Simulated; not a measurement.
Hg2+, configuration [Xe] 4f14 5d10. All-electron calculation, scalar-relativistic Kohn-Sham, r2SCAN, spin-polarised, spherical densities, finite nucleus; meta-GGA in the generalised Kohn-Sham scheme; Fermi nuclear charge, rms radius 5.4648 fm. Program: a radial shooting solver on a logarithmic mesh with Libxc functionals.

Unscreened Slater integrals over Kohn-Sham orbitals (hartree). They are taken over the spin-up orbitals. Empty in this configuration: 6s.

F0(5d,5d): 0.63191
F2(5d,5d): 0.32697
F4(5d,5d): 0.21640
F0(5d,5p): 0.71995
F2(5d,5p): 0.35627
G1(5d,5p): 0.42959
G3(5d,5p): 0.26585
F0(5d,4f): 0.82115
F2(5d,4f): 0.18993
F4(5d,4f): 0.087894
G1(5d,4f): 0.059082
G3(5d,4f): 0.056844
G5(5d,4f): 0.045829
F0(5d,6s): 0.44843
G2(5d,6s): 0.10525
F0(5p,5p): 0.86368
F2(5p,5p): 0.46548
F0(5p,4f): 1.0666
F2(5p,4f): 0.32823
G2(5p,4f): 0.12033
G4(5p,4f): 0.10291
F0(5p,6s): 0.47166
G1(5p,6s): 0.036456
F0(4f,4f): 1.8937
F2(4f,4f): 0.94566
F4(4f,4f): 0.60340
F6(4f,4f): 0.43713
F0(4f,6s): 0.50154
G3(4f,6s): 0.014311
F0(6s,6s): 0.38128

The calculation behind this took 0.22 s of wall time on one thread (processor not recorded).
